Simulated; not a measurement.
Harmonic frequencies (cm⁻¹) at PBE0-D4/def2-TZVP from the program: 12, 64, 83, 136, 140, 158, 213, 257, 295, 400, 419, 438, 444, 469, 627, 694, 712, 758, 870, 947, 984, 1003, 1020, 1058, 1111, 1123, 1185, 1213, 1338, 1369, 1476, 1524, 1643, 1653, 3189, 3194, 3201, 3211, 3218.

Each molecule was computed in one conformer, which needn't be the lowest.

**Question.** Which molecule is it?
A. `C[S][Ge]([F])([F])[F]`
B. `[CH3][GeH]([F])[N]=C=O`
C. `C[O][GeH2][C]#N`
D. `[Cl][Ge]([Cl])([Cl])[c]1ccccc1`

**Answer.** D.

Wall times of runs on species here: PBE0-D4/def2-TZVP vibrational analysis (4 runs), 2.3 to 3.7 min each. They ran on 4 threads of AMD EPYC 7R13 or Arm Neoverse V2 (where recorded), plus one NVIDIA H100 GPU for one of the runs. Some shared hosts and GPUs; development build.
